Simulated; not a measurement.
Reactions of C$_{7}$H$_{6}$O$_{3}$, SMILES `O=C(O)c1cccc(O)c1`.

Isolated molecules relaxed with PBE0-D4/def2-TZVP; ΔE leaves out vibrations. CCSD(T)/CBS is the MP2 limit (def2-TZVPP, def2-QZVPP) plus CCSD(T) − MP2 in def2-TZVPP, frozen cores. This one scheme is used for every species, atoms too. For atomizations the MP2-based limit and the directly extrapolated one differ by several kJ/mol either way, and by 10 to 25 for some Ge, Se and Sn compounds, so smaller differences from it don't rank the levels. Functionals use def2-TZVPP. No spin–orbit coupling; open shells (•) take unrestricted orbitals. Spin–orbit coupling would lower the free atoms: a little for C, O. def2 core potentials past Kr. Bonds to Te are less sure, by a few kJ/mol each and by 10 to 20 or more in all where they break to atoms, as the def2 sets lack core-valence functions. One conformer a species, not always the lowest.

```
                                                reaction  CCSD(T)/CBS(def2) (kJ/mol)
  `O=C(O)c1cccc(O)c1` + CH₃SH → `CSC(=O)O` + `Oc1ccccc1`                           ?
     `O=C(O)c1cccc(O)c1` + H₂O → `Oc1cccc(O)c1` + `O=CO`                          64
                `O=C(O)c1cccc(O)c1` → 7 C• + 6 H• + 3 O•                        7756
`O=C(O)c1cccc(O)c1` + H₂Te → `O=C(O)[TeH]` + `Oc1ccccc1`                          20
`O=C(O)c1cccc(O)c1` + CH₃OH → `COc1cccc(C(=O)O)c1` + H₂O                           ?
     `O=C(O)c1cccc(O)c1` + NH₃ → `Nc1cccc(O)c1` + `O=CO`                          47
       `O=C(O)c1cccc(O)c1` + H₂ → `O=C(O)c1ccccc1` + H₂O                         -87
```

Q: Fill in the missing values. (An estimate is asked.)

A: The calculation gave: `O=C(O)c1cccc(O)c1` + CH₃SH → `CSC(=O)O` + `Oc1ccccc1`: +12.0 kJ/mol; `O=C(O)c1cccc(O)c1` + CH₃OH → `COc1cccc(C(=O)O)c1` + H₂O: -18.5 kJ/mol.

Largest T1 diagnostic: 0.016, for `O=CO`.

Wall times of runs on species here (2 to 19 atoms): PBE0-D4/def2-TZVPP single point (15 runs), 0.05 to 7.5 s each on 2 to 4 threads, plus one NVIDIA H100 GPU for 6 of the runs; PBE0-D4/def2-TZVP vibrational analysis (14 runs), 0.15 s to 4.2 min each on 2 to 4 threads, plus one NVIDIA H100 GPU for 5 of the runs. They ran on various AMD EPYC, Arm Neoverse and Intel Xeon processors (where recorded). Some hosts and some GPUs were shared, so the times are rough. The program was a development build.
